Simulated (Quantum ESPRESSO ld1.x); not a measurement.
The numbers below are computed, except where a source is named.
Q: The aim is the uranium ion U2+ in [Rn] 5f4. What will ld1.x (Quantum ESPRESSO 7.5) do with this input?

```
 &input
    zed=92.0,
    iswitch=1,
    rel=1,
    lsd=2,
    dft='PZ',
    config='[Rn] 5f4',
    verbosity='high',
    prefix='ld1',
    max_out_wfc=37,
    file_charge='ld1.rho',
 /
```

A: Refused. The program stops in ld1_readin with "lsd not correct": lsd takes 0 or 1.

Output (excerpt):

```
     Program LD1 v.7.5 starts

 %%%%%%%%%%%%%%%%%%%%%%%%%%%%%%%%%%%%%%%%%%%%%%%%%%%%%%%%%%%%%%%%%%%%%%%%%%%%%%
     Error in routine ld1_readin (1):
     lsd not correct
 %%%%%%%%%%%%%%%%%%%%%%%%%%%%%%%%%%%%%%%%%%%%%%%%%%%%%%%%%%%%%%%%%%%%%%%%%%%%%%

     stopping ...
```

Run on one thread of a shared host, so times are rough (Intel(R) Xeon(R) Processor @ 2.60GHz): 0.33 s of CPU time, 2 s wall, peak memory 26 MiB.
